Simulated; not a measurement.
Reactions of `FC(Cl)=C=C[SiH3]`.

Program: an electronic-structure code. Geometries: PBE0-D4/def2-TZVP. ΔE: electronic, gas phase. CCSD(T)/CBS adds triple-zeta CCSD(T) − MP2 to the extrapolated MP2 energy (def2 sets, frozen cores). This one scheme is used for every species, atoms too. DFT in def2-TZVPP. No spin–orbit coupling; open shells (•) take unrestricted orbitals. Spin–orbit coupling would lower the free atoms: a little for C, Cl, F, Si. Bonds to Ge are less sure, by a few kJ/mol each and by 10 to 20 or more in all where they break to atoms, as the def2 sets lack core-valence functions. Scalar relativity is left out up to krypton. One conformer a species, not always the lowest.

```csv
reaction,CCSD(T)/CBS(def2) (kcal/mol)
`FC(Cl)=C=C[SiH3]` + CH₄ → `CC(F)=C=C[SiH3]` + HCl,-10.7
`FC(Cl)=C=C[SiH3]` → 3 C• + Cl• + F• + 4 H• + Si•,?
`FC(Cl)=C=C[SiH3]` + `NC([SiH3])S` → `NC([SiH3])S[SiH3]` + `C=C=C(F)Cl`,-12.4
`FC(Cl)=C=C[SiH3]` + `C1NCS1` → `[SiH3]N1CSC1` + `C=C=C(F)Cl`,?
`FC(Cl)=C=C[SiH3]` + `O[BH][AlH2]` → `[AlH2][BH]O[SiH3]` + `C=C=C(F)Cl`,-17.7
`FC(Cl)=C=C[SiH3]` + `C=NC=N` → `C=N/C=N/[SiH3]` + `C=C=C(F)Cl`,-7.4
`FC(Cl)=C=C[SiH3]` + `[OH][Al]([OH])[O][SiH3]` → `[OH][Al]([O][SiH3])[O][SiH3]` + `C=C=C(F)Cl`,-24.0
`FC(Cl)=C=C[SiH3]` → `C=C=C(F)Cl` + `[SiH2]`,?
`FC(Cl)=C=C[SiH3]` + H₂ → `C=C=C(F)Cl` + SiH₄,-3.2
`FC(Cl)=C=C[SiH3]` + `[OH][GeH]([F])[F]` → `[F][GeH]([F])[O][SiH3]` + `C=C=C(F)Cl`,-21.7
```

Fill in the missing values. (Estimate.)

The calculation gave: `FC(Cl)=C=C[SiH3]` → 3 C• + Cl• + F• + 4 H• + Si•: +893.4 kcal/mol; `FC(Cl)=C=C[SiH3]` + `C1NCS1` → `[SiH3]N1CSC1` + `C=C=C(F)Cl`: -9.0 kcal/mol; `FC(Cl)=C=C[SiH3]` → `C=C=C(F)Cl` + `[SiH2]`: +58.0 kcal/mol.

Largest T1 diagnostic: 0.015, for `C=N/C=N/[SiH3]`.

Wall-clock times of runs on species here (2 to 14 atoms): PBE0-D4/def2-TZVPP single point (20 runs), 0.05 to 4.5 s each on 2 to 8 threads, plus one NVIDIA H100 GPU for one of the runs; PBE0-D4/def2-TZVP vibrational analysis (12 runs), 0.15 s to 2.8 min each on 2 to 8 threads. They ran on various AMD EPYC, Arm Neoverse and Intel Xeon processors (where recorded). Some hosts and some GPUs were shared, so the times are rough. The program was a development build.
